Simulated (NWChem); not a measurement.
```
            SMILES    formula  geometry optimised at
-  ---------------  ---------  ---------------------
A   O=C=N[SiH2]C=O  C2H3NO2Si          PBE0/def2-SVP
B  O=C1N=C[SiH2]O1  C2H3NO2Si          PBE0/def2-SVP
C  O=C1C=N[SiH2]O1  C2H3NO2Si          PBE0/def2-SVP
D  O=C[Si@H]1N=CO1  C2H3NO2Si          PBE0/def2-SVP
```

Rank by dipole moment, lowest first, as NWChem gives it at r2SCAN/def2-SVP. Flexible species stand in one conformer each, which need not be the lowest.

A (0.44 D), D (1.34 D), C (2.56 D), B (5.16 D)
